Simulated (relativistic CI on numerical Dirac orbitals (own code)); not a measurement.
Electric-dipole transitions in Es⁸⁺

Method of calculation: Dirac-Coulomb-Breit CI, KLI orbitals optimised for each configuration, model QED (radiative potential, 1s self-energy scaled to tabulated hydrogen-like ionisation energies), unscaled Slater integrals (own radial code, finite nucleus).

Configuration list (outside the closed core [Rn]): 5f⁵, 5f⁴6d, 5f⁴7s, 5f³7s², 5f²6d7s². Double excitations out of closed p, d and f shells are left out; levels of such configurations are missing from the list, as are those of other unlisted configurations, and high levels can miss mixing partners.

| λ vac (nm) | Lower | Upper | A (s⁻¹) | log gf | S velocity/length |
| --- | --- | --- | --- | --- | --- |
| 30.531 | 5f⁵ ⁴I°15/2 [10] | 5f⁴6d ⁶G13/2 [386] | 6.43e+09 | 0.10 | 0.74 |
| 30.535 | 5f⁵ ⁶H°9/2 [4] | 5f⁴6d ⁶G7/2 [320] | 5.28e+09 | -0.23 | 0.74 |
| 30.800 | 5f⁵ ⁶H°13/2 [9] | 5f⁴6d ⁶G11/2 [363] | 6.00e+09 | 0.01 | 0.76 |
| 31.064 | 5f⁵ ⁶H°7/2 [2] | 5f⁴6d ⁶G5/2 [259] | 1.06e+10 | -0.04 | 0.77 |
| 31.485 | 5f⁵ ⁴I°15/2 [10] | 5f⁴6d ⁴H13/2 [318] | 8.99e+09 | 0.27 | 0.79 |
| 31.585 | 5f⁵ ⁶H°5/2 [1] | 5f⁴6d ⁶G3/2 [220] | 1.49e+10 | -0.05 | 0.80 |
| 31.600 | 5f⁵ ⁴M°15/2 [13] | 5f⁴6d ⁶G13/2 [364] | 5.03e+09 | 0.02 | 0.79 |
| 31.846 | 5f⁵ ⁶F°11/2 [14] | 5f⁴6d ⁶D9/2 [354] | 1.00e+10 | 0.18 | 0.80 |
| 31.903 | 5f⁵ ⁶H°9/2 [4] | 5f⁴6d ⁶G9/2 [256] | 5.17e+09 | -0.10 | 0.81 |
| 31.951 | 5f⁵ ⁴I°15/2 [10] | 5f⁴6d ⁴L13/2 [290] | 4.47e+09 | -0.02 | 0.79 |
| 32.041 | 5f⁵ ⁶F°7/2 [8] | 5f⁴6d ⁶G5/2 [273] | 9.66e+09 | -0.05 | 0.81 |
| 32.089 | 5f⁵ ⁴M°17/2 [21] | 5f⁴6d ⁴L15/2 [382] | 6.92e+09 | 0.23 | 0.81 |
| 32.203 | 5f⁵ ⁶H°7/2 [2] | 5f⁴6d ⁶H7/2 [224] | 1.00e+10 | 0.09 | 0.82 |
| 32.265 | 5f⁵ ⁶H°9/2 [4] | 5f⁴6d ⁶H9/2 [243] | 6.00e+09 | -0.03 | 0.83 |
| 32.329 | 5f⁵ ⁶F°5/2 [3] | 5f⁴6d ⁶H5/2 [241] | 8.29e+09 | -0.11 | 0.83 |
| 32.369 | 5f⁵ ⁴M°15/2 [13] | 5f⁴6d ⁶H13/2 [314] | 4.68e+09 | 0.01 | 0.83 |
| 32.386 | 5f⁵ ⁶H°5/2 [1] | 5f⁴6d ⁶H5/2 [208] | 1.46e+10 | 0.14 | 0.83 |
| 32.390 | 5f⁵ ⁶F°7/2 [8] | 5f⁴6d ⁶G7/2 [261] | 7.15e+09 | -0.05 | 0.83 |
| 32.405 | 5f⁵ ⁴M°15/2 [13] | 5f⁴6d ⁴M15/2 [312] | 8.71e+09 | 0.34 | 0.83 |
| 32.460 | 5f⁵ ⁶H°11/2 [7] | 5f⁴6d ⁴K11/2 [255] | 4.26e+09 | -0.09 | 0.83 |
| 32.553 | 5f⁵ ⁶H°13/2 [9] | 5f⁴6d ⁶H13/2 [264] | 1.27e+10 | 0.45 | 0.84 |
| 32.678 | 5f⁵ ⁴I°15/2 [10] | 5f⁴6d ⁴I15/2 [262] | 1.47e+10 | 0.57 | 0.85 |
| 32.690 | 5f⁵ ⁴L°13/2 [17] | 5f⁴6d ⁶H13/2 [314] | 5.89e+09 | 0.12 | 0.85 |
| 32.806 | 5f⁵ ⁶H°11/2 [7] | 5f⁴6d ⁴K11/2 [244] | 5.63e+09 | 0.04 | 0.85 |
| 32.821 | 5f⁵ ⁶H°11/2 [7] | 5f⁴6d ⁶H9/2 [243] | 4.43e+09 | -0.15 | 0.84 |
| 32.864 | 5f⁵ ⁶H°9/2 [4] | 5f⁴6d ⁴I9/2 [226] | 3.98e+09 | -0.19 | 0.85 |
| 33.320 | 5f⁵ ⁶H°9/2 [4] | 5f⁴6d ⁶I11/2 [218] | 3.91e+09 | -0.11 | 0.88 |
| 33.563 | 5f⁵ ⁶H°5/2 [1] | 5f⁴6d ⁴G5/2 [202] | 4.52e+09 | -0.34 | 0.89 |
| 33.635 | 5f⁵ ⁶H°7/2 [2] | 5f⁴6d ⁶I9/2 [205] | 4.94e+09 | -0.08 | 0.89 |
| 33.790 | 5f⁵ ⁶H°5/2 [1] | 5f⁴6d ⁶I7/2 [201] | 6.71e+09 | -0.04 | 0.90 |

Terms are leading LS components. Brackets give the number of a level in order of energy, since labels repeat. The list gives strong lines, with weight on those to low levels, among the lowest 400 of 1531 levels, so that lines to higher ones, which can be the strongest, are missing. Levels whose partners in the same complex of configurations lie outside the list can be far off, and so can their lines. Rates are taken at the computed energies, electric ones in the length gauge. A velocity-to-length ratio far from 1 marks an uncertain rate.

At this charge configurations can still be misplaced by up to about 7 % of their energy. Terms inside the open d or f shell come out 10 to 20 % too wide with unscaled integrals. Levels and lines within the n = 5 or 6 shells can be off by up to 10 % or somewhat more, and those that change n by about 2 %, since core polarisation is missing.

LS names give the leading component of a level, which can be under half, so a name can repeat, a term be missing and a line seem to break the LS rules.

Cost: the run behind this needed 0.93 s (wall time) on one thread of AMD EPYC 9R45 (Zen 5). The host was shared with other jobs.
